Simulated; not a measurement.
The multiplicity was assumed; other spin states weren't computed. The geometry has D3h symmetry (within 0.05 Å) and had no frequency check at the DFT level, so a distortion to lower symmetry isn't ruled out.

Species: Mg3O3 cluster started as a six-membered ring (charge 0, multiplicity 1).

Method: B3LYP-D3(BJ)/def2-SVP. No frequencies were computed at this level.

Input:
```yaml
crystal:
  periodic: [false, false, false]
  atoms:
    - { symbol: Mg, position_ang: [1.734649, -0.001417, 0.005316] }
    - { symbol: O, position_ang: [0.897328, 1.552413, 0.002515] }
    - { symbol: Mg, position_ang: [-0.866946, 1.502487, -0.002066] }
    - { symbol: O, position_ang: [-1.795396, 0.001516, -0.004093] }
    - { symbol: Mg, position_ang: [-0.867084, -1.499857, -0.003249] }
    - { symbol: O, position_ang: [0.897249, -1.555143, 0.001578] }
basis:
  gaussian: { orbitals: def2-svp }
hamiltonian:
  xc: b3lyp
  dispersion: d3bj
relax:
  max_steps: 150
```

Output:

```
Functional definition: B3LYP
877 factors; integrals over basis functions are off by at most 2.3e-4 eV
mean field evaluation 1: about -22441.2271 eV, gradient 1.2e2 eV
mean field evaluation 2: about -22113.8551 eV, gradient 3.1e2 eV
mean field evaluation 4: about -22469.3936 eV, gradient 3.9e0 eV
mean field evaluation 8: about -22469.4268 eV, gradient 8.4e-2 eV
mean field evaluation 16: about -22469.5930 eV, gradient 1.1e-4 eV
mean field -22469.59295219 eV, -825.7423105558 hartree, gradient 1.6e-5 eV, S^2 0.000000; 0 other end points of the search recorded, 0 dependent functions left out
reference -22469.59319410 eV, -825.7423194457 hartree; 30, 30 occupied and 66, 66 virtual orbitals, 877 factors
relax step   1: F+E_penalty+E_count = -22469.94658700 eV  Δ(F+E_penalty+E_count) = +0.000e0 eV  max|allowed force component| = 2.176e0 eV/Å  Δτ_max = 0.0000 Å  (28 SCF iters, accepted)
these checks for a lower state are left out or cut short: starts, cluster_reference, orbital_swaps, neighbouring_geometries, increment
877 factors; integrals over basis functions are off by at most 2.4e-4 eV
mean field -22469.90352923 eV, -825.7537240516 hartree, gradient 1.3e-5 eV, S^2 0.000000; 0 other end points of the search recorded, 0 dependent functions left out
reference -22469.90377493 eV, -825.7537330809 hartree; 30, 30 occupied and 66, 66 virtual orbitals, 877 factors
relax step   2: F+E_penalty+E_count = -22470.25388598 eV  Δ(F+E_penalty+E_count) = -3.073e-1 eV  max|allowed force component| = 1.257e0 eV/Å  Δτ_max = 0.0624 Å  (30 SCF iters, accepted)
these checks for a lower state are left out or cut short: starts, cluster_reference, orbital_swaps, neighbouring_geometries, increment
877 factors; integrals over basis functions are off by at most 2.4e-4 eV
mean field evaluation 32: about -22470.0670 eV, gradient 1.9e-5 eV
mean field -22470.06699202 eV, -825.7597311981 hartree, gradient 2.2e-5 eV, S^2 0.000000; 0 other end points of the search recorded, 0 dependent functions left out
reference -22470.06724559 eV, -825.7597405167 hartree; 30, 30 occupied and 66, 66 virtual orbitals, 877 factors
relax step   3: F+E_penalty+E_count = -22470.41328694 eV  Δ(F+E_penalty+E_count) = -1.594e-1 eV  max|allowed force component| = 1.645e-1 eV/Å  Δτ_max = 0.0997 Å  (29 SCF iters, accepted)
these checks for a lower state are left out or cut short: starts, cluster_reference, orbital_swaps, neighbouring_geometries, increment
877 factors; integrals over basis functions are off by at most 2.5e-4 eV
mean field -22470.07154325 eV, -825.7598984531 hartree, gradient 1.8e-5 eV, S^2 0.000000; 0 other end points of the search recorded, 0 dependent functions left out
reference -22470.07179571 eV, -825.7599077306 hartree; 30, 30 occupied and 66, 66 virtual orbitals, 877 factors
relax step   4: F+E_penalty+E_count = -22470.41732124 eV  Δ(F+E_penalty+E_count) = -4.034e-3 eV  max|allowed force component| = 4.003e-3 eV/Å  Δτ_max = 0.0137 Å  (32 SCF iters, accepted)
877 factors; integrals over basis functions are off by at most 2.5e-4 eV
mean field -22470.07154325 eV, -825.7598984531 hartree, gradient 1.8e-5 eV, S^2 0.000000; 1 other end points of the search recorded, 0 dependent functions left out
reference -22470.07179571 eV, -825.7599077306 hartree; 30, 30 occupied and 66, 66 virtual orbitals, 877 factors
Total energy: -22470.41757369 eV, -825.7726148371 hartree
Atom 0 at     1.710378    -0.000942     0.004527 Å, force     0.000838    -0.000032     0.000092 eV/Å
Atom 1 at     0.974656     1.686075     0.003212 Å, force    -0.001978    -0.003419    -0.000054 eV/Å
Atom 2 at    -0.854422     1.481704    -0.001751 Å, force    -0.000437     0.000692    -0.000037 eV/Å
Atom 3 at    -1.947600     0.001070    -0.005240 Å, force     0.004003     0.000046     0.000089 eV/Å
Atom 4 at    -0.856030    -1.480749    -0.002776 Å, force    -0.000463    -0.000791    -0.000055 eV/Å
Atom 5 at     0.972819    -1.687159     0.002028 Å, force    -0.001963     0.003505    -0.000036 eV/Å
Dipole moment:     0.000065     0.000033     0.000000 e Å
```

Cost: very roughly 30 core-seconds.
